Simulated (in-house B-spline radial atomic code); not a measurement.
# Ionising Db II (Db+) with different functionals

Computed with an all-electron radial atomic-structure program (B-spline basis): scalar-relativistic (spin-free X2C) Hamiltonian, Fermi nucleus of rms radius 5.95995 fm, spin-polarised at highest spin, spherical fractional occupations for the functionals, and exact exchange of hybrids averaged over the configuration. The ionisation energy is the difference of two self-consistent energies, [Rn] 5f14 6d2 7s2 → [Rn] 5f14 6d2 7s1, without Breit or QED terms; ε is the level of the shell that loses the electron (its least bound occupied spin orbital). There is no spin-orbit coupling in this Hamiltonian.

```json
{"method": "PBE0", "rung": "global hybrid", "ΔSCF (eV)": "15.75", "-ε(7s) (eV)": "13.38"}
{"method": "B3LYP", "rung": "global hybrid", "ΔSCF (eV)": "16.18", "-ε(7s) (eV)": "13.45"}
{"method": "TPSSh", "rung": "global hybrid", "ΔSCF (eV)": "15.68", "-ε(7s) (eV)": "12.84"}
{"method": "BHandHLYP", "rung": "global hybrid", "ΔSCF (eV)": "15.80", "-ε(7s) (eV)": "14.10"}
{"method": "r2SCAN0", "rung": "global hybrid", "ΔSCF (eV)": "15.50", "-ε(7s) (eV)": "13.47"}
{"method": "B97-1", "rung": "global hybrid", "ΔSCF (eV)": "16.34", "-ε(7s) (eV)": "13.33"}
{"method": "HSE06", "rung": "range-separated hybrid", "ΔSCF (eV)": "15.80", "-ε(7s) (eV)": "13.10"}
{"method": "wB97X", "rung": "range-separated hybrid", "ΔSCF (eV)": "16.45", "-ε(7s) (eV)": "15.85"}
{"method": "CAM-B3LYP", "rung": "range-separated hybrid", "ΔSCF (eV)": "16.12", "-ε(7s) (eV)": "14.72"}
{"method": "LC-wPBE", "rung": "range-separated hybrid", "ΔSCF (eV)": "15.54", "-ε(7s) (eV)": "15.59"}
```

Among the functionals, which spreads more, the ΔSCF values or the orbital energies?

The orbital energies: ΔSCF values span about 0.95 eV and the orbital energies 3.01 eV.

How do they compare with the NIST value?

NIST lists 14 eV ± 1.6 (tabulated theory, ground level to ground level). Errors run from +1.50 to +2.45 eV; all lie within about twice that uncertainty, so the table can't rank the methods.

Cost: 10 timed runs behind this took 1.5 to 13 s of wall time each (median 2 s), on one thread (processor not recorded).
